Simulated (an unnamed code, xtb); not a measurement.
One start relaxed at several levels (xtb for GFN2-xTB, else the unnamed code in def2-TZVP with def2 ECPs; the unnamed code runs restricted): [TaCl4]+ (intended: SMILES [Cl][Ta+]([Cl])([Cl])[Cl]), positions of Ta1 and Cl3 exchanged.

```xyz
5

Ta     0.1694     1.8606     1.1368
Cl     0.1038     0.4403    -2.1380
Cl    -0.0012    -0.0011    -0.0001
Cl    -1.9112    -0.9620     0.4544
Cl     1.6392    -1.3379     0.5468
```
Charge +1, spin multiplicity 1.

Bonds are judged by distance (1.2 times the sum of covalent radii, 1.32 for bridging hydrogen, 1.5 where pieces are held stiffly; atoms across a flat four-ring of two O, N, S or halogen bridges, and doubly bridged s-block atoms, are not joined).

| level | first stationary point | lowering from it (kcal/mol) | final structure | point group | Cl–Ta bonds (Å) | lowest mode (cm⁻¹) | rough cost (core-s, shared machine) |
|---|---|---|---|---|---|---|---|
| GFN2-xTB | minimum | 0.0 | lost Ta–Cl; formed Cl–Cl (bonds: 1 Cl–Cl, 3 Cl–Ta) | Cs | 2.201 to 2.794 | 43 | - |
| PBE | minimum | 0.0 | same bonds | Td | 2.225 | 116 | 300 |
| PBE0 | minimum | 0.0 | same bonds | Td | (withheld) | (withheld) | 600 |

### Question
Estimate the withheld PBE0 entries.

### Answer

- PBE0, Cl–Ta bonds (Å): 2.209
- PBE0, lowest mode (cm⁻¹): 120

Spin–orbit coupling is left out, which matters for heavy atoms.
GFN2-xTB: Another start of this set ends 70.8 kcal/mol lower at this level (the intended structure, SMILES [Cl][Ta+]([Cl])([Cl])[Cl]; Td).
GFN2-xTB: The multiplicity was held at 1; other spin states were not compared, and one may lie lower.
